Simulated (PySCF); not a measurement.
One of the candidates below gave these computed data.

All candidates are C7H7NOS.

* NMR, other nuclei: isotropic shieldings of nuclei other than C and H, by class: -33 (1 N), 227 (1 O), 89 (1 S) ppm [GIAO PBE0/pcSseg-1]
* Dipole: 3.61 D [PBE0/pcSseg-1]
* 13C NMR: chemical shifts (computed TMS as zero) by class: 118.8 (1 C), 87.2 (1 C), 86.3 (1 C), 47.8 (1 C), 47.6 (1 C), 33.2 (1 C), 9.6 (1 C) ppm [GIAO PBE0/pcSseg-1]
* 1H NMR: chemical shifts (computed TMS as zero) by class: 3.79 (1 H), 3.48 (1 H), 3.43 (1 H), 3.28 (1 H), 3.24 (1 H), 2.90 (1 H), 2.45 (1 H) ppm [GIAO PBE0/pcSseg-1]
* Rotational structure: rotational constants A, B, C: 2.811, 0.509, 0.463 GHz [GFN2-xTB]

Gas-phase values; electronic properties from PySCF, density fitting. Levels stand in brackets. Isolated species at its GFN2-xTB geometry (one conformer only). NMR classes are plain means over equivalent atoms (diastereotopic ones count apart unless rotation or inversion swaps them), as if these changed places fast.

Question: Which candidate is it?
A. `O=CNC(=S)C#CC1CC1`
B. `C=Cc1coc(N)cc1=S`
C. `N#CCC#C[C@@H]1CC[S@@]1=O`
D. `C=C(C=O)CC#CC(N)=S`
E. `OCc1cc2[nH]ccc2s1`

Answer: C. It is `N#CCC#C[C@@H]1CC[S@@]1=O`. Numbering: `[N:1]#[C:2][CH2:3][C:4]#[C:5][C@@H:6]1[CH2:7][CH2:8][S@@:9]1=[O:10]`. 7 carbons fall into 7 classes; from least to most shielded: nitrile carbon [C2] (118.8 ppm), alkyne carbon [C4] (87.2 ppm), alkyne carbon [C5] (86.3 ppm), ring sp3 carbon bound to sulfur [C8] (47.8 ppm), ring sp3 carbon bound to sulfur [C6] (47.6 ppm), four-membered-ring carbon [C7] (33.2 ppm), sp3 carbon next to a nitrile [C3] (9.6 ppm). Hydrogen classes from least to most shielded: 1 H on a four-membered-ring carbon, C7 (3.79 ppm), 1 H on an sp3 carbon next to a nitrile, C3 (3.48 ppm), 1 H on an sp3 carbon bound to sulfur, C6 (3.43 ppm), 1 H on an sp3 carbon next to a nitrile, C3 (3.28 ppm), 1 H on a four-membered-ring carbon, C7 (3.24 ppm), 1 H on an sp3 carbon bound to sulfur, C8 (2.90 ppm), 1 H on an sp3 carbon bound to sulfur, C8 (2.45 ppm). The other shieldings belong to: -33 ppm, nitrile nitrogen [N1]; 227 ppm, sulfinyl oxygen [O10]; 89 ppm, sulfinyl sulfur [S9]. The optimised geometry has point group C1 and is an asymmetric top.

The others, at the same levels:
- `C=C(C=O)CC#CC(N)=S` fails: its computed 13C shifts are 196.9 (1 C), 189.2 (1 C), 152.3 (1 C), 143.2 (1 C), 102.5 (1 C), 84.7 (1 C), 25.3 (1 C) ppm, 1H shifts are 9.75 (1 H), 6.80 (1 H), 6.56 (1 H), 6.24 (1 H), 6.13 (1 H), 3.40 (2 H) ppm and rotational constant A is 2.232 GHz (against 2.811 GHz).
- `O=CNC(=S)C#CC1CC1` fails: it has 6 carbon classes against 7; its computed 13C shifts are 188.0 (1 C), 157.3 (1 C), 139.0 (1 C), 85.0 (1 C), 16.7 (2 C), 5.8 (1 C) ppm, 1H shifts are 8.50 (1 H), 8.05 (1 H), 1.81 (1 H), 1.25 (2 H), 1.18 (2 H) ppm and rotational constant A is 1.785 GHz (against 2.811 GHz).
- `OCc1cc2[nH]ccc2s1` fails: its computed 13C shifts are 154.0 (1 C), 140.9 (1 C), 134.9 (1 C), 124.0 (1 C), 112.5 (1 C), 107.1 (1 C), 65.8 (1 C) ppm, 1H shifts are 7.70 (1 H), 6.90 (1 H), 6.88 (1 H), 6.67 (1 H), 4.92 (2 H), 0.15 (1 H) ppm and rotational constant A is 3.023 GHz (against 2.811 GHz).
- `C=Cc1coc(N)cc1=S` fails: its computed 13C shifts are 204.6 (1 C), 159.8 (1 C), 146.4 (1 C), 139.7 (1 C), 132.7 (1 C), 117.7 (1 C), 111.6 (1 C) ppm, 1H shifts are 8.09 (1 H), 7.55 (1 H), 6.77 (1 H), 5.70 (1 H), 5.55 (1 H), 3.67 (2 H) ppm and rotational constant A is 1.653 GHz (against 2.811 GHz).

Each candidate is one conformer, not necessarily the lowest. The conformers computed, where there is a choice (atom-mapped SMILES and torsion angles):
- `[CH2:1]=[C:2]([CH:3]=[O:4])[CH2:5][C:6]#[C:7][C:8]([NH2:9])=[S:10]`: C1–C2–C3–O4 -179°, C1–C2–C5–C6 116°, H–N9–C8–C7 180°, H–N9–C8–C7 0°
- `[O:1]=[CH:2][NH:3][C:4](=[S:5])[C:6]#[C:7][CH:8]1[CH2:9][CH2:10]1`: O1–C2–N3–C4 0°, C2–N3–C4–S5 180°
- `[OH:1][CH2:2][c:3]1[cH:4][c:5]2[nH:6][cH:7][cH:8][c:9]2[s:10]1`: O1–C2–C3–C4 84°, H–O1–C2–C3 -53°
- `[CH2:1]=[CH:2][c:3]1[cH:4][o:5][c:6]([NH2:7])[cH:8][c:9]1=[S:10]`: C1–C2–C3–C4 -18°, H–N7–C6–O5 15°, H–N7–C6–O5 164°

Cost: 5 timed runs behind this (PBE0/pcSseg-1 NMR shielding; inputs of 17 atoms) took 40 s to 2 min of wall time each (median 80 s), on one thread of Arm Neoverse V2 or Intel Xeon at 2.7 GHz (where recorded). Some hosts were shared with other jobs.
